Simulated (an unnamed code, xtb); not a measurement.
## Relative energy of two structures of CH3BGaO+

We compare a, a singlet given by its coordinates, with b, a singlet given by its coordinates. Both are isolated ions in the gas phase, relaxed with B3LYP-D3(BJ)/def2-SVP.

a (Å):

| atom | x (Å) | y (Å) | z (Å) |
| --- | --- | --- | --- |
| C | -0.4691 | 2.5419 | -0.9217 |
| B | -0.6833 | 2.1364 | 0.5539 |
| Ga | 0.8437 | 1.3727 | -1.7212 |
| O | -0.7644 | 1.7314 | 1.6796 |
| H | -0.0934 | 3.5781 | -1.0074 |
| H | -1.4023 | 2.4505 | -1.5074 |
| H | 1.8903 | 0.4356 | -2.3474 |

Close contacts (Å): C1–B2 1.55, C1–Ga3 1.93, B2–O4 1.20, C1–H5 1.11, C1–H6 1.11, Ga3–H7 1.54.

b (Å):

```xyz
7

C    -0.0192    1.3310   -1.1660
B    -0.3212    2.6435   -0.6730
Ga    1.2552    0.0026    0.2924
O    -0.4722    3.7485   -0.0499
H    -0.9518    4.5345   -0.3583
H     0.6501    1.3047   -2.0411
H    -0.8891    0.6642   -1.2795
```

Close contacts (Å): C1–B2 1.43, C1–Ga3 2.35, B2–O4 1.28, C1–H6 1.10, C1–H7 1.10, O4–H5 0.97.

Problem. Estimate E(b) − E(a) at the level CCSD(T)/def2-TZVP.

Solution. Calculated at CCSD(T)/def2-TZVP: E(b) − E(a) = −0.563 eV, so structure b lies lower.

How the difference moves with the method:

```json
{"level": "B3LYP-D3(BJ)/def2-SVP", "geometry": "B3LYP-D3(BJ)/def2-SVP", "E(b) − E(a) (eV)": "−0.927", "departure from the last row (eV)": "−0.364", "job, with rough time for the two": "optimisation, 36 s"}
{"level": "HF/def2-TZVP", "geometry": "B3LYP-D3(BJ)/def2-SVP", "E(b) − E(a) (eV)": "−0.852", "departure from the last row (eV)": "−0.289", "job, with rough time for the two": "part of the CCSD(T) run"}
{"level": "MP2/def2-TZVP", "geometry": "B3LYP-D3(BJ)/def2-SVP", "E(b) − E(a) (eV)": "−0.399", "departure from the last row (eV)": "+0.164", "job, with rough time for the two": "part of the CCSD(T) run"}
{"level": "CCSD(T)/def2-TZVP", "geometry": "B3LYP-D3(BJ)/def2-SVP", "E(b) − E(a) (eV)": "−0.563", "departure from the last row (eV)": "", "job, with rough time for the two": "single point, 58 s"}
```

None of the levels shown reverses the order. The largest departure from CCSD(T)/def2-TZVP is that of B3LYP-D3(BJ)/def2-SVP, 0.364 eV. Levels run at GFN2-xTB geometries aren't shown.

With harmonic frequencies from B3LYP-D3(BJ)/def2-SVP (ideal gas, rigid rotor, one conformer each, 298.15 K, 1 atm): on the last row, ΔE + ΔZPE = −0.506, ΔH = −0.496, ΔG = −0.522 eV.

The correlated steps freeze 12 core orbitals; the filled d shell of Ga is correlated, in a basis made for valence electrons. Run with the unnamed code; the last row on 2 threads of Arm Neoverse V2 on a shared host.
